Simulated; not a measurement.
The numbers below are computed, except where a source is named.
Species: Bh+. Configuration: [Rn] 5f14 6d4 7s2.

Level of theory: scalar-relativistic Kohn-Sham, Slater X-alpha with alpha = 0.612, spin-polarised, spherical densities, finite nucleus; open shells are filled with parallel spins first (spin-orbit coupling, left out, can overturn this in heavy ions); Fermi nuclear charge, rms radius 5.97 fm (estimated from 0.836 A^(1/3) + 0.57 fm) (a radial shooting solver on a logarithmic mesh with Libxc functionals).

Energy parts (eV):
total: -1126527.34
kinetic: 1436458.06
electron-nucleus: -2954511.21
Hartree: 406343.15
exchange: -14817.34

Orbitals (lengths in bohr, moments of r in powers of bohr; r(max) is where P^2 peaks; r(90%) holds 90 % of the orbital's charge):
| orbital | occ. | eigenvalue (eV) | r(max) | r(90%) |
|---|---|---|---|---|
| 1s down | 1 | -169633.7 | 0.005948 | 0.0202 |
| 1s up | 1 | -169633.7 | 0.005948 | 0.0202 |
| 2s up | 1 | -33759.17 | 0.03752 | 0.0708 |
| 2s down | 1 | -33759.09 | 0.03752 | 0.0708 |
| 2p up | 3 | -26177.49 | 0.03392 | 0.0726 |
| 2p down | 3 | -26177.42 | 0.03392 | 0.0726 |
| 3s up | 1 | -8923.888 | 0.1078 | 0.172 |
| 3s down | 1 | -8923.854 | 0.1078 | 0.172 |
| 3p up | 3 | -6886.507 | 0.1148 | 0.187 |
| 3p down | 3 | -6886.472 | 0.1148 | 0.187 |
| 3d up | 5 | -5522.035 | 0.09473 | 0.177 |
| 3d down | 5 | -5521.978 | 0.09473 | 0.177 |
| 4s up | 1 | -2477.675 | 0.2389 | 0.356 |
| 4s down | 1 | -2477.605 | 0.2389 | 0.356 |
| 4p up | 3 | -1817.210 | 0.2636 | 0.398 |
| 4p down | 3 | -1817.142 | 0.2636 | 0.398 |
| 4d up | 5 | -1298.055 | 0.2662 | 0.420 |
| 4d down | 5 | -1297.975 | 0.2662 | 0.420 |
| 4f up | 7 | -797.0247 | 0.2252 | 0.416 |
| 4f down | 7 | -796.9514 | 0.2252 | 0.416 |
| 5s up | 1 | -612.7290 | 0.4792 | 0.699 |
| 5s down | 1 | -612.5743 | 0.4792 | 0.699 |
| 5p up | 3 | -395.4342 | 0.5435 | 0.808 |
| 5p down | 3 | -395.2881 | 0.5436 | 0.808 |
| 5d up | 5 | -211.0452 | 0.6012 | 0.941 |
| 5d down | 5 | -210.8720 | 0.6012 | 0.940 |
| 6s up | 1 | -104.8371 | 0.9775 | 1.49 |
| 6s down | 1 | -103.8803 | 0.9753 | 1.49 |
| 6p up | 3 | -51.6390 | 1.194 | 1.92 |
| 6p down | 3 | -49.8506 | 1.187 | 1.90 |
| 5f up | 7 | -42.6630 | 0.6890 | 1.29 |
| 5f down | 7 | -42.1754 | 0.6884 | 1.28 |
| 7s up | 1 | -14.4408 | 2.365 | 3.90 |
| 6d up | 4 | -12.2718 | 1.657 | 3.17 |
| 7s down | 1 | -12.2690 | 2.408 | 4.11 |
| 6d down | 0 | -9.8152 | 1.640 | 3.32 |

The highest occupied level is 7s down at -12.269 eV. The spin density at the nucleus is -3.0 e/bohr^3 (1s -0.5, 2s -4.3, 3s 1.4, 4s 1.5, 5s 0.2, 6s -107.6, 7s 106.3). For comparison, the ionisation energy in NIST's Atomic Spectra Database is 17.5 eV (semi-empirical). In exact Kohn-Sham theory the highest level is minus the ionisation energy, but local and semilocal functionals leave it too shallow, through self-interaction and a potential that decays too fast; potentials with the right tail come closer. Summed over all electrons, <r^2> = 73.78 bohr^2, which gives a Langevin (diamagnetic) susceptibility term of -58.4 x 10^-6 cm^3/mol. Spin moment in Bohr magnetons: 4.

The run behind this took 0.45 s of wall time on one thread (processor not recorded).
